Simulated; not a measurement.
The gradient vanishes at this geometry of GeO(OH)2.

```xyz
6

Ge     0.3017     0.0000     0.0501
O      1.9327     0.0000     0.3222
O     -0.8106     1.3661    -0.1354
H     -0.3066     2.1972    -0.0507
O     -0.8106    -1.3661    -0.1354
H     -0.3066    -2.1972    -0.0507
```
Charge 0, spin multiplicity 1.

Task: A frequency calculation with PBE/def2-TZVP, restricted follows. What does it show?

Result: Minimum. Vibrational wavenumbers (cm⁻¹): 209, 209, 230, 359, 418, 685, 714, 923, 939, 978, 3692, 3694.
